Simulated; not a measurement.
The numbers below are computed, except where a source is named.
Question: Coulomb parameter of the 5f shell of the einsteinium ion Es+ in the model configuration [Rn] 5f9.5 6d1.5 7s1, as a second difference U = [E(n + 0.25) + E(n - 0.25) - 2 E(n)] / (0.25)^2 with all orbitals relaxed. "Bare": the charge of the atom changes with n. "Screened": the 6d shell takes up the change at fixed total charge, which measures U(5f,5f) + U(6d,6d) - 2 U(5f,6d). Code: a radial shooting solver on a logarithmic mesh with Libxc functionals. Model: scalar-relativistic Kohn-Sham, PBE, spin-unpolarised, spherical densities, point nucleus. Estimate both.

Answer: U(bare) = 13.089 eV, U(screened by 6d) = 3.265 eV, against the Slater integral F0(5f,5f) = 22.836 eV with frozen orbitals.

Time and hardware: 5 timed runs behind this needed 0.16 to 0.17 s of wall time each (median 0.17 s), on one thread (processor not recorded).
